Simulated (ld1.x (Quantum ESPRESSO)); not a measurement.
**hafnium (Hf): TM pseudisation with PBE, scalar-relativistic reference atom.**

Input for ld1.x (Quantum ESPRESSO) 7.5:

```
&input
   title='Hf', zed=72., rel=1, dft='PBE', iswitch=3,
   config='[Xe] 4f14 5d2 6s1.75 6p0.25',
   nld=3, rlderiv=2.05, eminld=-7.0, emaxld=5.0, deld=0.02
 /
 &inputp
   pseudotype=2, tm=.true., lloc=0,
   nlcc=.true., new_core_ps=.true.,
   file_pseudopw='Hf.UPF', file_wfcaegen='ae.wfc', file_wfcncgen='nc.wfc', file_beta='beta', file_chi='chi'
 /
3
5P  2  1   6.00   0.00  1.25  1.25  0.0
5D  3  2   2.00   0.00  1.90  1.90  0.0
5S  1  0   2.00   0.00  1.75  1.75  0.0
 &test
   configts(1)='5s2 5p6 5d2 6s1.75 6p0.25'
 /
```

Command:

```bash
ld1.x < Hf.in > Hf.out
```

Output (shortened: banner, matrices, multipoles, cross overlaps and the repeated all-electron block are left out):

```
Program LD1 v.7.5
     --------------------------- All-electron run ----------------------------

     Hf
     scalar relativistic calculation

     atomic number is 72.00
     dft =PBE   lsd =0 sic =0 latt =0  beta=0.20 tr2=1.0E-14
     Exchange-correlation= PBE
                           (   1   4   3   4   0   0   0)
     mesh =1271 r(mesh) =  99.31870 a.u. xmin = -7.00 dx = 0.01250
     1 Ry =  13.60569312 eV, c = 137.03599908

     n l     nl                  e(Ry)          e(Ha)          e(eV)
     1 0     1S 1( 2.00)     -4798.6392     -2399.3196    -65288.8123
     2 0     2S 1( 2.00)      -820.6735      -410.3367    -11165.8314
     2 1     2P 1( 6.00)      -720.5436      -360.2718     -9803.4957
     3 0     3S 1( 2.00)      -187.0148       -93.5074     -2544.4658
     3 1     3P 1( 6.00)      -157.1064       -78.5532     -2137.5419
     4 0     4S 1( 2.00)       -37.6995       -18.8498      -512.9280
     4 1     4P 1( 6.00)       -27.8896       -13.9448      -379.4572
     3 2     3D 1(10.00)      -121.7310       -60.8655     -1656.2344
     5 0     5S 1( 2.00)        -4.9535        -2.4767       -67.3957
     5 1     5P 1( 6.00)        -2.6425        -1.3213       -35.9533
     4 2     4D 1(10.00)       -15.2179        -7.6089      -207.0495
     4 3     4F 1(14.00)        -1.2652        -0.6326       -17.2134
     5 2     5D 1( 2.00)        -0.2205        -0.1103        -3.0001
     6 0     6S 1( 1.75)        -0.3930        -0.1965        -5.3474
     6 1     6P 1( 0.25)        -0.1161        -0.0580        -1.5791

     final scf error:  8.7E-15 reached in  26 iterations

     Etot =  -30156.374295 Ry,  -15078.187147 Ha, -410298.374355 eV

     Ekin =   33046.641559 Ry,   16523.320780 Ha,  449622.463802 eV
     Encl =  -74398.410388 Ry,  -37199.205194 Ha,-1012241.940579 eV
     Eh   =   11810.524073 Ry,    5905.262037 Ha,  160690.366161 eV
     Exc  =    -615.129539 Ry,    -307.564770 Ha,   -8369.263739 eV

     normalization and overlap integrals

     s(1S/1S) =  1.000000  <r> =   0.0190  <r2> =    0.0005  r(max) =   0.0120
     s(2S/2S) =  1.000000  <r> =   0.0804  <r2> =    0.0076  r(max) =   0.0679
     s(2P/2P) =  1.000000  <r> =   0.0717  <r2> =    0.0063  r(max) =   0.0556
     s(3S/3S) =  1.000000  <r> =   0.2086  <r2> =    0.0498  r(max) =   0.1917
     s(3P/3P) =  1.000000  <r> =   0.2085  <r2> =    0.0504  r(max) =   0.1893
     s(4S/4S) =  1.000000  <r> =   0.4682  <r2> =    0.2475  r(max) =   0.4375
     s(4P/4P) =  1.000000  <r> =   0.4976  <r2> =    0.2818  r(max) =   0.4599
     s(3D/3D) =  1.000000  <r> =   0.1890  <r2> =    0.0419  r(max) =   0.1550
     s(5S/5S) =  1.000000  <r> =   1.1348  <r2> =    1.4495  r(max) =   1.0109
     s(5P/5P) =  1.000000  <r> =   1.3420  <r2> =    2.0495  r(max) =   1.1599
     s(4D/4D) =  1.000000  <r> =   0.5352  <r2> =    0.3323  r(max) =   0.4716
     s(4F/4F) =  1.000000  <r> =   0.6772  <r2> =    0.5952  r(max) =   0.4542
     s(5D/5D) =  1.000000  <r> =   2.4830  <r2> =    7.7265  r(max) =   1.6876
     s(6S/6S) =  1.000000  <r> =   3.4306  <r2> =   13.4281  r(max) =   2.8888
     s(6P/6P) =  1.000000  <r> =   5.0847  <r2> =   30.2102  r(max) =   3.9982

     ------------------------ End of All-electron run ------------------------

     --------------------- Generating NC pseudopotential ---------------------

      Generating local pot.: lloc=0, matching radius rcloc =   1.7500

      Computing core charge for nlcc:

       r > 0.91 : true rho core
      Core charge pseudized with two Bessel functions
      Integrated core pseudo-charge :  28.52

      Wfc   5P  rcut= 1.250  Using Troullier-Martins method

      Wfc   5D  rcut= 1.912  Using Troullier-Martins method

     ------------------- End of pseudopotential generation -------------------

     Computing logarithmic derivative in   2.04849
     Computing logarithmic derivative in   2.04849
     Computing the partial wave expansion
       no projector for channel:   0
     R is outside the sphere for l=    1 j= 0.00
     R is outside the sphere for l=    2 j= 0.00

     ---------------------- Testing the pseudopotential ----------------------

     Hf
     scalar relativistic calculation

     atomic number is 72.00   valence charge is 12.00
     dft =PBE   lsd =0 sic =0 latt =0  beta=0.20 tr2=1.0E-14
     mesh =1271 r(mesh) =  99.31870 xmin = -7.00 dx = 0.01250

     n l     nl             e AE (Ry)        e PS (Ry)    De AE-PS (Ry)
     1 0     5S   1( 2.00)       -4.95350       -4.95350       -0.00000
     2 1     5P   1( 6.00)       -2.64252       -2.64256        0.00004
     3 2     5D   1( 2.00)       -0.22050       -0.22050       -0.00000
     2 0     6S   1( 1.75)       -0.39303       -0.47030        0.07728  !
     3 1     6P   1( 0.25)       -0.11606       -0.11718        0.00112

     eps = 6.2E-15  iter = 25

     Etot =  -30156.374295 Ry,  -15078.187147 Ha, -410298.374355 eV
     Etotps =  -189.597716 Ry,     -94.798858 Ha,   -2579.608342 eV

     Ekin =      29.219457 Ry,      14.609729 Ha,     397.550966 eV
     Encl =    -190.480548 Ry,     -95.240274 Ha,   -2591.619884 eV
     Ehrt =      76.119387 Ry,      38.059693 Ha,    1035.657018 eV
     Ecxc =    -105.947965 Ry,     -52.973982 Ha,   -1441.495498 eV
     (Ecc =     -88.462691 Ry,     -44.231345 Ha,   -1203.596225 eV)
     Epseu=       1.491953 Ry,       0.745977 Ha,      20.299056 eV

     ---------------------- End of pseudopotential test ----------------------
```

The potential misses its own reference levels by up to 1.1 eV, so it is not fit for use. ld1.x takes every shell without a wave as core, so the model core holds the 6p, 6s electrons as well and exchange and correlation see them twice. This cancels in the reference configuration, but the file is broken for other ones, and its errors say nothing about a proper core correction.

Generation and configuration tests took about 4.1 s on one core of a shared server CPU.
